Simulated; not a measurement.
`C[CH2][Al]([NH2])[OH]` + SiH₄ → `[NH2][Al]([OH])[CH2][SiH3]` + CH₄  (formal exchange of groups at a C–C bond)

Computed with an electronic-structure code on PBE0-D4/def2-TZVP structures; ΔE is electronic, products minus reactants. CCSD(T)/CBS adds triple-zeta CCSD(T) − MP2 to the extrapolated MP2 energy (def2 sets, frozen cores). This one scheme is used for every species. DFT in def2-TZVPP. HSE06 is defined as in plane-wave codes. One conformer a species, not always the lowest.

| level | ΔE (kcal/mol) | difference from CCSD(T)/CBS |
| --- | --- | --- |
| HSE06-D4 | -18.3 | -0.1 |
| CAM-B3LYP-D4 | -17.5 | 0.7 |
| r2SCANh | -19.0 | -0.8 |
| CAM-B3LYP | -17.0 | 1.2 |
| CCSD(T)/def2-SVP | -15.1 | 3.1 |
| HF/def2-TZVPP | -16.4 | 1.8 |
| MP2/def2-TZVPP | -18.7 | -0.5 |
| HF/def2-QZVPP | -16.4 | 1.8 |
| HF/CBS(def2) | -16.4 | 1.8 |
| MP2/CBS(def2) | -19.2 | -1.0 |
| CCSD(T)/CBS | -18.2 | 0 |

Largest T1 diagnostic among the species: 0.011.

At CCSD(T), def2-SVP lies +3.1 kcal/mol from the extrapolated value and def2-TZVPP +0.5 kcal/mol. In def2-TZVPP, CCSD(T) changes the Hartree–Fock value by −1.3 kcal/mol (the triples alone add −0.3 kcal/mol) and MP2 changes it by −2.3 kcal/mol.

CCSD(T)/CBS has its own doubt, a few kJ/mol and more with outer-core shells, so smaller differences from it don't rank the levels.

Wall-clock times of runs on species here (5 to 13 atoms): PBE0-D4/def2-TZVPP single point (4 runs), 0.25 to 4 s each; CCSD(T)/def2-TZVPP single point (4 runs), 0.55 s to 4.3 min each. They ran on 2 to 4 threads of Arm Neoverse V1 or Arm Neoverse V2 (where recorded). Some hosts were shared, and the program was a development build.
